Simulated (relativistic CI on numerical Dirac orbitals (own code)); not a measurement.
## Electric-dipole lines of Rf⁹⁷⁺

Method of calculation: Dirac-Coulomb-Breit CI, orbitals from a KLI potential per configuration, QED by a radiative potential, unscaled Slater integrals (own radial code, finite nucleus).

CI space (outside the closed core 1s2): 2s²2p³, 2s2p⁴, 2p⁵, 2s²2p²3s, 2s²2p²3p, 2s²2p²3d, 2p⁴3s, 2p⁴3p, 2s2p³3s, 2p⁴3d, 2s2p³3p, 2s²2p²4s, 2s2p³3d, 2s²2p²4p, 2s²2p²4d, 2s²2p²4f, 2s²2p3s², 2s²2p3s3p, 2s²2p3s3d, 2s²2p²5s, 2s²2p3p², 2s²2p²5p, 2s²2p²5d, 2s²2p²5f, 2s²2p²5g, 2s²2p3p3d, 2s2p³4s, 2s2p²3s², 2s²2p3d², 2s2p³4p, 2s2p³4d, 2s2p²3s3p, 2s2p³4f, 2s2p²3s3d, 2s2p²3p², 2s2p²3p3d. Levels of other configurations are missing.

| λ vac (Å) | Lower | Upper | A (s⁻¹) | gf | Branching (%) |
| --- | --- | --- | --- | --- | --- |
| 0.4597 | 2s²2p³ ⁴S°3/2 [2] | 2s²2p²3d ²D3/2 [216] | 5.28e+15 | 6.69e-01 | 75.9 |
| 0.4597 | 2s²2p³ ⁴S°3/2 [2] | 2s²2p²3d ²F5/2 [215] | 3.16e+15 | 6.00e-01 | 42.1 |
| 0.4598 | 2s²2p³ ²P°1/2 [4] | 2s²2p²3d ²D3/2 [229] | 6.61e+15 | 8.38e-01 | 92.9 |
| 0.4600 | 2s²2p³ ²D°5/2 [3] | 2s²2p²3d ²F5/2 [215] | 3.62e+15 | 6.89e-01 | 48.3 |
| 0.4600 | 2s²2p³ ²D°5/2 [3] | 2s²2p²3d ²F7/2 [214] | 6.88e+15 | 1.75e+00 | 99.2 |
| 0.4617 | 2s²2p³ ²P°3/2 [1] | 2s²2p²3d ²P1/2 [57] | 8.33e+15 | 5.32e-01 | 92.2 |
| 0.4620 | 2s²2p³ ²P°3/2 [1] | 2s²2p²3d ²D3/2 [56] | 7.40e+15 | 9.48e-01 | 83.7 |
| 0.4621 | 2s²2p³ ²P°3/2 [1] | 2s²2p²3d ²D5/2 [55] | 8.94e+15 | 1.72e+00 | 95.6 |
| 0.4711 | 2s²2p³ ²D°5/2 [3] | 2s²2p²4d ²F7/2 [166] | 3.03e+15 | 8.07e-01 | 82.6 |
| 0.4949 | 2s²2p³ ²D°5/2 [3] | 2s2p³3p ²F7/2 [111] | 2.49e+15 | 7.32e-01 | 94.8 |
| 0.4956 | 2s²2p³ ²P°3/2 [1] | 2s2p³3p ²D5/2 [33] | 2.55e+15 | 5.63e-01 | 99.3 |
| 0.6215 | 2s2p⁴ ⁴P5/2 [5] | 2s2p³3d ²F°7/2 [85] | 1.73e+15 | 8.01e-01 | 74.1 |
| 0.6232 | 2s²2p³ ⁴S°3/2 [2] | 2s²2p²3d ²D5/2 [66] | 7.01e+15 | 2.45e+00 | 78.7 |
| 0.6235 | 2s²2p³ ²D°5/2 [3] | 2s²2p²3d ²F7/2 [67] | 9.76e+15 | 4.55e+00 | 100.0 |
| 0.6237 | 2s²2p³ ²D°5/2 [3] | 2s²2p²3d ²D5/2 [66] | 1.81e+15 | 6.34e-01 | 20.3 |
| 0.6238 | 2s²2p³ ⁴S°3/2 [2] | 2s²2p²3d ²F5/2 [65] | 2.07e+15 | 7.25e-01 | 42.3 |
| 0.6239 | 2s²2p³ ⁴S°3/2 [2] | 2s²2p²3d ²P3/2 [64] | 3.91e+15 | 9.12e-01 | 88.9 |
| 0.6243 | 2s²2p³ ²D°5/2 [3] | 2s²2p²3d ²F5/2 [65] | 2.81e+15 | 9.87e-01 | 57.5 |
| 0.6255 | 2s2p⁴ ⁴P5/2 [5] | 2s2p³3d ⁴D°7/2 [82] | 8.19e+15 | 3.84e+00 | 99.2 |
| 0.6256 | 2s2p⁴ ⁴P5/2 [5] | 2s2p³3d ²D°5/2 [81] | 4.61e+15 | 1.62e+00 | 83.4 |
| 0.6256 | 2s²2p³ ²P°3/2 [1] | 2s²2p²3d ²D5/2 [18] | 6.10e+15 | 2.15e+00 | 99.9 |
| 0.6260 | 2s²2p³ ²P°1/2 [4] | 2s²2p²3d ²P1/2 [69] | 5.87e+15 | 6.90e-01 | 90.8 |
| 0.6261 | 2s²2p³ ²P°1/2 [4] | 2s²2p²3d ²D3/2 [68] | 5.99e+15 | 1.41e+00 | 90.2 |
| 0.6263 | 2s2p⁴ ²S1/2 [6] | 2s2p³3d ²P°3/2 [87] | 4.08e+15 | 9.59e-01 | 63.1 |
| 0.6265 | 2s2p⁴ ²P3/2 [7] | 2s2p³3d ²D°5/2 [86] | 8.60e+15 | 3.04e+00 | 93.3 |
| 1.5055 | 2s²2p³ ²D°5/2 [3] | 2s2p⁴ ²D3/2 [11] | 6.22e+14 | 8.45e-01 | 69.0 |
| 1.5124 | 2s²2p³ ²P°3/2 [1] | 2s2p⁴ ²P3/2 [7] | 7.64e+14 | 1.05e+00 | 100.0 |
| 1.5242 | 2s2p⁴ ²P3/2 [7] | 2p⁵ ²P°3/2 [13] | 7.48e+14 | 1.04e+00 | 66.2 |
| 1.5299 | 2s²2p³ ²D°5/2 [3] | 2s2p⁴ ²D5/2 [10] | 3.51e+14 | 7.39e-01 | 93.1 |
| 1.7594 | 2s²2p²3p ²P°3/2 [16] | 2s²2p²4d ²D5/2 [41] | 6.33e+14 | 1.76e+00 | 25.2 |
| 1.7838 | 2s²2p²3d ²G7/2 [53] | 2s²2p²4f ²H°9/2 [173] | 1.26e+15 | 6.00e+00 | 92.0 |
| 1.7867 | 2s²2p²3d ²D3/2 [17] | 2s²2p²4f ²F°5/2 [42] | 1.25e+15 | 3.58e+00 | 92.0 |
| 1.7878 | 2s2p³3d ²F°7/2 [71] | 2s2p³4f ²G9/2 [209] | 1.26e+15 | 6.05e+00 | 91.7 |
| 1.8833 | 2s2p³3d ⁴F°9/2 [80] | 2s2p³4f ⁴G11/2 [218] | 1.28e+15 | 8.17e+00 | 99.4 |
| 1.8836 | 2s²2p²3d ²G9/2 [63] | 2s²2p²4f ²H°11/2 [182] | 1.27e+15 | 8.12e+00 | 99.4 |
| 1.8846 | 2s²2p²3d ⁴D7/2 [62] | 2s²2p²4f ⁴G°9/2 [178] | 1.07e+15 | 5.68e+00 | 82.4 |
| 1.8888 | 2s2p³3d ²F°7/2 [85] | 2s2p³4f ²G9/2 [231] | 1.28e+15 | 6.84e+00 | 71.8 |
| 1.8927 | 2s²2p²3d ²D5/2 [18] | 2s²2p²4f ²F°7/2 [43] | 1.25e+15 | 5.39e+00 | 95.5 |
| 1.8949 | 2s²2p²3d ²F7/2 [67] | 2s²2p²4f ²G°9/2 [180] | 9.58e+14 | 5.16e+00 | 72.4 |
| 1.8957 | 2s2p³3d ⁴D°7/2 [82] | 2s2p³4f ⁴F9/2 [217] | 1.11e+15 | 5.98e+00 | 83.0 |
| 3.8469 | 2s²2p²4d ²D3/2 [40] | 2s²2p²5f ²F°5/2 [93] | 2.26e+14 | 3.01e+00 | 30.3 |
| 4.0443 | 2s²2p²4d ²D5/2 [41] | 2s²2p²5f ²F°7/2 [94] | 2.38e+14 | 4.67e+00 | 33.1 |
| 4.0707 | 2s²2p²4f ²F°5/2 [42] | 2s²2p²5g ²G7/2 [95] | 3.89e+14 | 7.72e+00 | 93.9 |
| 4.1583 | 2s²2p²4f ²F°7/2 [43] | 2s²2p²5g ²G9/2 [96] | 3.91e+14 | 1.01e+01 | 97.3 |
| 5.2449 | 2s²2p²3s ²D5/2 [22] | 2s²2p²3p ²F°7/2 [47] | 5.88e+13 | 1.94e+00 | 74.0 |

Terms are leading LS components. Brackets give the number of a level in order of energy, since labels repeat. The list gives strong lines, with weight on those to low levels, without lines whose two gauges differ by over a factor of 2.5, among the lowest 232 of 1461 levels, so that lines to higher ones, which can be the strongest, are missing. Levels whose partners in the same complex of configurations lie outside the list can be far off, and so can their lines. Rates are taken at the computed energies, electric ones in the length gauge.

At this charge energies of transitions that change n are usually good to better than 1 %, and those within a shell (Δn = 0) to a few per cent.

LS names give the leading component of a level, which can be under half, so a name can repeat, a term be missing and a line seem to break the LS rules.

Time and hardware: the calculation behind this took 2 s on one thread (processor not recorded).
